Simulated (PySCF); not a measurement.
# Correlation energy of Ra (radium, neutral)

[Rn] 7s2, closed-shell 1S. Calculation: PySCF 2.14, in ANO-RCC-VTZP (9s8p5d3f2g, 97 functions); the spin-free X2C one-electron Hamiltonian (Gaussian nucleus). Frozen: [Xe] 4f14 5d10; 10 electrons correlated.

MP2 pair energies summed by pair of shells (mhartree):

| pair | energy | share (%) |
| --- | --- | --- |
| 6p-6p | -100.25 | 55.6 |
| 6p-7s | -32.12 | 17.8 |
| 6s-6p | -27.42 | 15.2 |
| 7s-7s | -14.97 | 8.3 |
| 6s-6s | -4.24 | 2.4 |
| 6s-7s | -1.22 | 0.7 |

Total MP2 correlation energy: -180.22 mhartree.

Same-spin part -46.45 and opposite-spin part -133.77 mhartree; SCS-MP2 scales them by 1/3 and 6/5 to -176.01 mhartree.
